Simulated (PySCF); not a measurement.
C2H5Cl2Si (SMILES [CH2][Si](C)(Cl)Cl), doublet, geometry from GFN2-xTB.

Input for PySCF:
```python
from pyscf import gto, scf, dft

mol = gto.Mole()
mol.atom = '''
    C    -1.30812215   -1.52127764   -0.54406338
    Si    0.01262226   -0.32473758   -0.06082586
    C     1.73881233   -1.12320320    0.11087430
    Cl   -0.46846581    0.51463813    1.72890142
    Cl    0.13777144    1.13737520   -1.46996919
    H    -1.54162794   -1.73775962   -1.57106094
    H    -1.87363874   -2.07880668    0.18082678
    H     1.73631846   -1.90049328    0.86868372
    H     2.48251296   -0.38326933    0.39586340
    H     2.05738669   -1.57068661   -0.82546441
'''
mol.basis = '3-21g'
mol.spin = 1
mol.verbose = 4
mol.build()

mf = dft.UKS(mol)
mf.xc = 'lda,vwn'
mf.kernel()
```

Q: What is the computed total energy (SVWN5/3-21G in PySCF)?

A: -1277.884342 Ha

Q: What dipole moment does SVWN5/3-21G give?

A: 3.27 D

Q: What is the computed nuclear repulsion energy (SVWN5/3-21G)?

A: 351.6465 Eh

Q: Give the HOMO energy at the level SVWN5/3-21G.

A: -6.04 eV

Q: What is the computed number of basis functions (SVWN5/3-21G)?

A: 67

Q: What is the computed <S^2> (SVWN5/3-21G)?

A: 0.752

These values belong to the state on which the SCF converged, which isn't shown to be the lowest.
